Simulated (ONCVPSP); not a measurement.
# PBE ONCV dataset for nobelium, scalar-relativistic all-electron reference.

ONCVPSP 4.0.1 input, shortened (lines: element, Z, core and valence counts, functional; n l f; lmax; l rc ep ncon nbas qcut; lloc lpopt rc5 dvloc0; l nproj debl; icmod fcfact rcfact), PBE, scalar-relativistic:

```
  No 102.00   13    4        4      upf
    1    0    2.00
    2    0    2.00
    2    1    6.00
    3    0    2.00
    3    1    6.00
    3    2   10.00
    4    0    2.00
    4    1    6.00
    4    2   10.00
    4    3   14.00
    5    0    2.00
    5    1    6.00
    5    2   10.00
    5    3   14.00
    6    0    2.00
    6    1    6.00
    7    0    1.00
    3
    0    2.15    0.00    3    6    6.10
    1    2.55    0.00    3    6    5.10
    2    2.60    0.09    4    8    4.30
    3    1.40    0.00    4    8   10.70
    4    5    1.20    0.00
    0    2    2.00
    1    2    0.80
    2    3    3.20
    3    2    1.60
    3    4.25    1.15
```

In the p channel the program set the typed energies aside and used -1.200, 0.250 Ha. In the d channel the program set the typed energies aside and used 0.050, 3.250, 6.450 Ha.

Question: Estimate the cutoffs (Ha) at which the residual kinetic energy of the hardest occupied pseudo-wave falls to 1 and 0.1 mHa per electron.

Answer: 53 Ha and 90 Ha.

Question: Does the potential have ghost states?

Answer: Ghosts flagged at negative energy: s at -63.9 eV; GHOST(+) flagged for p at 44.4 eV, d at 281.8 eV. A true bound ghost makes a file unfit for plane-wave use.

Question: Which valence shell sets the plane-wave cutoff?

Answer: 5f: 53 Ha for 1 mHa per electron, against 12 Ha for 6s.

Question: Tests: 5f14 6s2 6p6 7s2; 5f14 6s2 6p6 7s0; 5f13 6s2 6p6 7s0; 5f14 6s2 6p5 7s2. Which has the largest error in its energy relative to the reference configuration, and how large is it?

Answer: 5f13 6s2 6p6 7s0, with +101 meV (all-electron minus pseudo) on +41.65 eV.

Run time: the ONCVPSP run behind this needed 7.7 s on one thread (processor not recorded).
